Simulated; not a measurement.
Results of a calculation; reference values are marked as such.
Sg LXXVI, configuration [Ar] 3d10 4s2 4p1 (the NIST ground configuration). Level of theory: Dirac Kohn-Sham, PBE, spin-unpolarised, spherical densities, finite nucleus; open shells are shared between the two j in proportion to 2j + 1; Fermi nuclear charge, rms radius 5.97 fm (estimated from 0.836 A^(1/3) + 0.57 fm) (a radial shooting solver on a logarithmic mesh with Libxc functionals).

Normalised radial functions P(r) = r R(r) (large component), r in bohr:

r	3p3/2	4p3/2
0.0005973	0.0080	0.0050
0.0007593	0.0123	0.0078
0.0009576	0.0187	0.0118
0.001217	0.0287	0.0181
0.001535	0.0432	0.0272
0.001952	0.0658	0.0414
0.002461	0.0982	0.0618
0.003129	0.1473	0.0927
0.003946	0.2161	0.1359
0.005016	0.3172	0.1992
0.006326	0.4527	0.2838
0.008042	0.6404	0.4006
0.01014	0.8726	0.5441
0.01279	1.1501	0.7136
0.01626	1.4606	0.8987
0.0205	1.7305	1.0503
0.02607	1.8829	1.1138
0.03287	1.7814	1.0012
0.04179	1.2850	0.6221
0.0527	0.3677	-0.0146
0.067	-0.9220	-0.8204
0.08449	-2.1699	-1.4232
0.1074	-2.9773	-1.4187
0.1355	-2.9563	-0.5566
0.1722	-2.1862	0.9320
0.2172	-1.1977	2.1222
0.2739	-0.4580	2.3168
0.3482	-0.1067	1.5445
0.4391	-0.0150	0.6467
0.5582	-0.0010	0.1484
0.7039	0.0000	0.0184

3p3/2: eigenvalue -11192.1 eV, 1 radial node at r = 0.0567 bohr, <r> = 0.128 bohr, 90 % of the charge inside 0.191 bohr. 4p3/2: eigenvalue -5832.6 eV, 2 radial nodes at r = 0.0525, 0.149 bohr, <r> = 0.252 bohr, 90 % of the charge inside 0.360 bohr.

The run behind this took 0.09 s (wall time) on one thread (processor not recorded).
